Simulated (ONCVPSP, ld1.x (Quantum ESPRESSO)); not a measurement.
**Hardness and transferability of assorted potentials**

Generated with ld1.x 7.5 (TM, RRKJ, ultrasoft, PAW), atompaw 4.2 or ONCVPSP 4.0.1. The cutoff is in Ry: for ld1.x and atompaw files where the sum of valence levels is converged to 10 mRy in a Bessel basis, for ONCV files where the hardest occupied wave has 1 mHa per electron of residual kinetic energy. The error is the largest all-electron minus pseudo excitation energy over each file’s own test configurations (ionisations up to +4, promotions, holes and added fractions of an electron), all of which were solved. The labels leave out finer settings (local radius, basis sizes, second energies), which also bear on the numbers. Spin-polarised tests are not counted. The rows are a selection from randomly drawn settings: files with unsolved tests, undetermined cutoffs or missed reference levels are left out.

A true bound ghost makes a file unfit for plane-wave use even where its test errors are small: the radial tests pick states by their node count and pass the ghost by.

```tsv
element	potential	cutoff (Ry)	largest error (meV)	bound ghosts
B	ultrasoft, PBE, non-relativistic, rc 1.25/1.95/1.45 (spd), local smoothed, core correction no, reference 2s2 2p0	18	+179	none
F	ONCV, PBEsol, scalar-relativistic, rc 0.55/1.20/1.00 (spd), local smoothed, core correction yes, reference 2s1.5 2p5.5, qcut 13.2/8.9/11.3, projectors 1/2/1	1225	+250	none
Ge	ONCV, LDA (Perdew-Zunger), scalar-relativistic, rc 1.70/1.75/1.90 (spd), local smoothed, core correction yes, reference 4s1 4p3, qcut 4/5.5/4.9, projectors 1/1/2	18	-238	d
Mo	ONCV, LDA (Perdew-Wang 92), fully relativistic, rc 1.75/1.90/1.75 (spd), local d, core correction yes, reference 4s2 4p6 4d5 5s1, qcut 6.8/7.4/7.8, projectors 2/1/0	39	+7.0	none
Sb	ultrasoft, PBE, scalar-relativistic, rc 1.80/2.15/2.15 (spd), local smoothed, core correction no, reference 5s2 5p3	10	+130	none
Hf	ONCV, PBE, scalar-relativistic, rc 2.35/1.55/2.25 (spd), local smoothed, core correction yes, reference 5p6 5d2 6s0.5, qcut 2.3/9/5.7, projectors 2/1/2	54	-52	s
Re	ONCV, PW91, scalar-relativistic, rc 2.45/2.00/2.10 (spd), local smoothed, core correction yes, reference 5p6 5d5 6s2, qcut 2.3/6.7/7.4, projectors 2/2/2	32	-244	none
Po	ONCV, Wu-Cohen, fully relativistic, rc 1.25/1.40/1.85/1.90 (spdf), local smoothed, core correction yes, reference 5s2 5p6 5d10 6s2 6p4, qcut 10.1/10.5/9.6/6.7, projectors 2/2/1/2	79	+1.0	none
```

(1) Fill in the row for Fe: ONCV, PBE, non-relativistic, rc 1.25/0.75/1.40 (spd), local smoothed, core correction yes, reference 3s2 3p6 3d6, qcut 10.3/9.5/13, projectors 2/2/2.

(2) Fill in the row for W: ONCV, BLYP, scalar-relativistic, rc 1.85/1.55/1.95/0.90 (spdf), local f, core correction no, reference 4f14 5s2 5p6 5d4 6s2, qcut 8.6/9/5.8/22.9, projectors 2/2/2/0.

Results:

(1) cutoff 162 Ry, largest error +27 meV, bound ghosts: none.

(2) cutoff 391 Ry, largest error -59 meV, bound ghosts: s, p, d.

Time and hardware: 10 timed runs behind this took 1.2 to 11 s of wall time each (median 3.9 s), on one thread (processor not recorded).
